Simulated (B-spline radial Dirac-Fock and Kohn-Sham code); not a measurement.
These are calculated numbers from a radial atomic solver; the model is Dirac-Fock orbitals of the configuration average with a finite nucleus.

Q: This computed X-ray form factor belongs to an atom or ion in its tabulated ground configuration. Which?

```csv
sin θ/λ (Å⁻¹),f₀
0.04,7.999
0.15,7.991
0.29,7.966
0.55,7.879
1.03,7.587
1.27,7.383
1.57,7.085
1.94,6.663
2.4,6.082
```

A: Sm⁵⁴⁺, with 8 electrons in [He] 2s2 2p4. f₀ tends to the number of electrons as s goes to zero, which the first rows give only roughly, and the rate of fall reflects the nuclear charge, 62.

Q: This computed X-ray form factor belongs to an atom or ion in its tabulated ground configuration. Which?

| sin θ/λ (Å⁻¹) | f₀ |
| --- | --- |
| 0.2 | 57.137 |
| 0.25 | 56.129 |
| 0.3 | 54.935 |
| 0.35 | 53.573 |
| 0.8 | 37.682 |
| 1 | 31.005 |
| 1.4 | 21.683 |
| 2.5 | 12.897 |
| 5 | 5.349 |

A: Bi²⁴⁺, with 59 electrons in [Kr] 4d10 4f13. f₀ tends to the number of electrons as s goes to zero, which the first rows give only roughly, and the rate of fall reflects the nuclear charge, 83.

Q: This computed X-ray form factor belongs to an atom or ion in its tabulated ground configuration. Which?

```csv
sin θ/λ (Å⁻¹),f₀
0.6,3.905
1.1,3.697
1.2,3.644
1.6,3.405
2,3.139
2.5,2.801
3,2.485
4,1.985
6,1.484
```

A: In⁴⁵⁺, with 4 electrons in [He] 2s2. f₀ tends to the number of electrons as s goes to zero, which the first rows give only roughly, and the rate of fall reflects the nuclear charge, 49.

Q: This computed X-ray form factor belongs to an atom or ion in its tabulated ground configuration. Which?

```tsv
sin θ/λ (Å⁻¹)	f₀
0.1	50.691
0.2	49.782
0.3	48.322
0.5	44.077
0.9	33.249
1	30.637
1.1	28.206
2	15.961
5	5.444
```

A: Po³³⁺, with 51 electrons in [Kr] 4d10 4f5. f₀ tends to the number of electrons as s goes to zero, which the first rows give only roughly, and the rate of fall reflects the nuclear charge, 84.

Q: This computed X-ray form factor belongs to an atom or ion in its tabulated ground configuration. Which?

| sin θ/λ (Å⁻¹) | f₀ |
| --- | --- |
| 0.45 | 65.409 |
| 0.6 | 59.069 |
| 0.8 | 50.666 |
| 0.9 | 46.848 |
| 1 | 43.388 |
| 1.4 | 32.961 |
| 1.8 | 25.991 |
| 3 | 14.802 |
| 6 | 6.890 |

A: Hs³²⁺, with 76 electrons in [Xe] 4f14 5d8. f₀ tends to the number of electrons as s goes to zero, which the first rows give only roughly, and the rate of fall reflects the nuclear charge, 108.
